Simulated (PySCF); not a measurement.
**Which determinant of AtO lies lowest?**

Unrestricted PBE0; At cc-pVTZ-PP with ECP60, O cc-pVTZ; scalar-relativistic core potentials (PySCF 2.14). Outer shells of the fragments: At 5d10 6s2 6p5; O 2s2 2p4.

Followed along the bond (rough minima from three points):

```json
{"2Ms+1": "2", "unpaired": "π ↑", "⟨S²⟩ at the start": "0.76", "R at minimum (Å)": "1.99", "Te (eV)": "0.00"}
{"2Ms+1": "4", "unpaired": "σ ↑, π ↑↑", "⟨S²⟩ at the start": "3.77", "R at minimum (Å)": "none in the scan", "Te (eV)": "≤ 1.51"}
```

Solutions found at the starting distance of 2.025 Å, counted from the lowest of them; the search is not exhaustive and high or unbound solutions are not listed, so other states can lie among these:

```csv
2Ms+1,unpaired,term,E (eV),⟨S²⟩,⟨Lz²⟩,μ (D)
2,π ↑,²Π,0.00,0.76,1.01,-2.61
4,"σ ↑, π ↑↑",⁴Σ⁻,1.79,3.77,0.00,-1.47
2,"σ ↓, π ↑↑",mixed,2.34,1.77,0.00,-1.49
2,"σ ↑, π ↑↓",mixed,2.42,1.76,2.02,-1.69
2,σ ↑,mixed,3.07,1.40,2.01,-1.82
4,"σ ↑, π ↑↑",mixed,3.53,3.76,2.02,-1.71
```

A term symbol is given only where ⟨S²⟩ and ⟨Lz²⟩ are close to those of a pure state; real π, δ and φ orbitals otherwise mix terms. A positive dipole means At(−)O(+).

These are scalar-relativistic numbers at best; spin–orbit coupling would shift them, the dissociation energy most. Counting both spins, an empty level lies below a filled one in some of these solutions, because spin and occupation are held.

Cost: the PySCF run behind this (2 atoms in its input) took 4.6 s of wall time on 4 threads of Arm Neoverse V2. The host was shared, so the time is rough.
